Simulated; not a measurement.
Question: Spin polarisation of the 6d2 shell in Rf. Start: [Rn] 5f14 6d(up 1, down 1) 7s2; electrons of 6d are moved from spin down to spin up, other shells keep equal spins. All-electron calculation, non-relativistic Kohn-Sham, PBE, spin-polarised, spherical densities, point nucleus. Program: a radial shooting solver on a logarithmic mesh with Libxc functionals. Estimate the energy gained and the exchange splitting at a moment of 2 Bohr magnetons.

Answer: At moment 2 the spin-polarisation energy is -0.521 eV and the 6d exchange splitting 1.038 eV, that is 0.519 eV per Bohr magneton; E = -I m^2/4 would give I = 0.521 eV.

Of two timed runs behind this, the shorter needed 0.32 s of wall time and the longer 0.33 s, on one thread (processor not recorded).
